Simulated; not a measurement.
A set of 12 reactions (group exchange), with CCSD(T)/CBS values in kJ/mol:

```tsv
reaction	ΔE
`C[Si](O)(F)[SiH3]` + `[SiH3][AlH][SnH3]` → `C[SiH2][AlH][SnH3]` + `O[SiH](F)[SiH3]`	16.5
`[F][Zn][CH2][SeH]` + `CC(N)=S` → `CC(=S)[SeH]` + `N[CH2][Zn][F]`	83.5
`BBCOC` + `C=CC(O)F` → `BBC(F)C=C` + `COCO`	6.2
`[SeH]C1=NC1` + `C1=NCC1` → `[SeH]C1CC=N1` + `C1=NC1`	15.2
`BCBS` + `C[SiH3]` → `[SiH3]CBS` + `BC`	1.8
`[OH][Al]([SiH3])[SnH3]` + CH₄ → `[CH3][Al]([OH])[SiH3]` + `[SnH4]`	54.2
`CC(C)=O` + `C1=C[SiH2]1` → `CC1=C[SiH2]1` + `CC=O`	10.8
`CC(F)C(F)F` + `F/C=C/C(F)F` → `F/C(=C/C(F)F)C(F)F` + `CCF`	23.3
`[SeH]C1=NC1` + `[CH3][AlH][C](=N)O` → `[CH3][AlH][C](=N)[SeH]` + `OC1=NC1`	24.7
`[AlH2][O]CS[SiH3]` + `ClB[SeH]` → `[SiH3]B(Cl)[SeH]` + `[AlH2][O]CS`	67.0
`N/C=C\F` + `CBO` → `CB(O)/C=C/F` + NH₃	-82.2
`N=[C](S)[GeH3]` + `C#C[Se][SiH3]` → `[SiH3][Se][GeH3]` + `C#CC(=N)S`	-98.5
```

Isolated molecules relaxed with PBE0-D4/def2-TZVP; ΔE leaves out vibrations. CCSD(T)/CBS is the MP2 limit (def2-TZVPP, def2-QZVPP) plus CCSD(T) − MP2 in def2-TZVPP, frozen cores. This one scheme is used for every species. Double bonds are as drawn, so ΔE can hold a change between cis and trans. Functionals use def2-TZVPP. B3LYP here is the variant with VWN-RPA as its local correlation; programs differ in this. def2 core potentials past Kr. For Ge, Se, Sn outer-core shells are correlated without core-valence functions, which leaves a few kJ/mol of doubt a bond. Scalar relativity is left out up to krypton. One conformer a species, not always the lowest. Close contacts that the SMILES don't draw, and that count in the energies: S···Al 2.50 Å in `[AlH2][O]CS[SiH3]`; S···Al 2.54 Å in `[AlH2][O]CS`.

(1) Give the mean, mean absolute and largest difference (level minus CCSD(T)/CBS, kJ/mol) for: PBE-D4, PBE0-D4, B3LYP-D4, ωB97X-V, B2PLYP, PBE, B3LYP, MP2/def2-TZVPP, SCS-MP2/def2-TZVPP, CCSD/def2-TZVPP, MP2/def2-QZVPP, SCS-MP2/def2-QZVPP, HF/CBS(def2), CCSD/CBS(def2). (An estimate is asked.)

The largest T1 diagnostic in the set is 0.016, for `CC(N)=S` (customary mark 0.02).

CCSD(T)/CBS is a level of theory with its own doubt, and the functionals carry their triple-zeta basis error, so these figures describe this set and don't rank the functionals.

Results:

(1) Computed: 
| level | mean | mean absolute | largest |
| --- | --- | --- | --- |
| PBE-D4 | -0.5 | 4.8 | 13.2 |
| PBE0-D4 | 0.3 | 3.8 | 9.7 |
| B3LYP-D4 | -0.1 | 3.3 | 9.1 |
| ωB97X-V | 1.6 | 3.6 | 10.1 |
| B2PLYP | 0.7 | 3.0 | 8.8 |
| PBE | 0.2 | 5.2 | 15.3 |
| B3LYP | 1.2 | 4.8 | 12.7 |
| MP2/def2-TZVPP | -0.6 | 2.6 | -5.2 |
| SCS-MP2/def2-TZVPP | -0.3 | 2.4 | -6.8 |
| CCSD/def2-TZVPP | 0.2 | 2.0 | -6.9 |
| MP2/def2-QZVPP | -0.4 | 2.3 | 6.6 |
| SCS-MP2/def2-QZVPP | 0.0 | 2.0 | 4.6 |
| HF/CBS(def2) | 3.4 | 6.9 | 26.2 |
| CCSD/CBS(def2) | 0.6 | 1.1 | 3.8 |

Wall times of runs on species here (4 to 13 atoms): PBE-D4/def2-TZVPP single point (47 runs), 0.3 to 12 s each on 2 to 4 threads, plus one NVIDIA H100 GPU for one of the runs; CCSD(T)/def2-QZVPP single point (5 runs), 3.9 to 31 s each on 2 threads, plus one NVIDIA H100 GPU for 3 of the runs; MP2/def2-QZVPP single point (38 runs), 6 to 55 s each on 2 to 4 threads, plus one NVIDIA H100 GPU for one of the runs; PBE0-D4/def2-TZVP vibrational analysis (33 runs), 1.7 s to 5.5 min each on 2 to 4 threads, plus one NVIDIA H100 GPU for one of the runs. They ran on various AMD EPYC, Arm Neoverse and Intel Xeon processors (where recorded). Some hosts and some GPUs were shared, so the times are rough. The program was a development build.
